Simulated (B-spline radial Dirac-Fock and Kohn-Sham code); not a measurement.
## Magnetic form factor of the 5f shell of Np⁹⁺

System: the Np⁹⁺ ion in the configuration [Xe] 4f14 5d10 5f1 6s2 6p3.

The run's input, task.json:

```json
{"items": [{
  "Z": 93,
  "q": 9,
  "cfg": [[1, 0, 2], [2, 0, 2], [2, 1, 6], [3, 0, 2], [3, 1, 6], [3, 2, 10], [4, 0, 2], [4, 1, 6], [4, 2, 10], [4, 3, 14], [5, 0, 2], [5, 1, 6], [5, 2, 10], [5, 3, 1], [6, 0, 2], [6, 1, 3]],
  "A": 237,
  "rrms": 5.7436,
  "do": ["scatter"],
  "s": [0.0, 0.05, 0.1, 0.15, 0.2, 0.25, 0.3, 0.35, 0.4, 0.45, 0.5, 0.6, 0.7, 0.8, 0.9, 1.0, 1.1, 1.2, 1.4, 1.6, 1.8, 2.0, 2.5, 3.0, 3.5, 4.0, 5.0, 6.0],
  "pz": [0, 0.1, 0.15, 0.21, 0.31, 0.46, 0.67, 0.98, 1.4, 2.1, 3.1, 4.5, 6.5, 9.5, 14.0, 20.0, 30.0, 44.0, 64.0, 93.0, 140.0],
  "hv_scatter": [1000, 5000, 8047.8, 17479.3, 50000, 100000, 500000, 1000000]
}]}
```

Run with: `python xray_run.py task.json out`

Calculated with a B-spline atomic structure program, using configuration-average Dirac-Fock orbitals. ⟨j_K⟩ is the integral of the 5f radial density with the spherical Bessel function j_K(4πsr), s = sin θ/λ.

```csv
s (Å⁻¹),⟨j0⟩,⟨j2⟩,⟨j4⟩,⟨j6⟩
0,1.0000,0.0000,0.0000,0.0000
0.05,0.9746,0.0101,0.0000,0.0000
0.1,0.9020,0.0384,0.0006,0.0000
0.15,0.7923,0.0792,0.0028,0.0001
0.2,0.6594,0.1250,0.0079,0.0003
0.25,0.5184,0.1680,0.0169,0.0011
0.3,0.3829,0.2021,0.0297,0.0027
0.35,0.2626,0.2236,0.0455,0.0055
0.4,0.1634,0.2313,0.0628,0.0099
0.45,0.0872,0.2263,0.0800,0.0159
0.5,0.0330,0.2110,0.0953,0.0232
0.6,-0.0214,0.1622,0.1158,0.0403
0.7,-0.0292,0.1075,0.1203,0.0569
0.8,-0.0160,0.0608,0.1113,0.0691
0.9,0.0020,0.0274,0.0940,0.0752
1,0.0171,0.0071,0.0735,0.0753
1.1,0.0268,-0.0029,0.0536,0.0706
1.2,0.0311,-0.0060,0.0363,0.0627
1.4,0.0286,-0.0014,0.0123,0.0434
1.6,0.0197,0.0065,0.0011,0.0257
```

Radial moments of the shell: ⟨r²⟩ = 1.396, ⟨r⁴⟩ = 3.101, ⟨r⁶⟩ = 10.14 in powers of bohr.
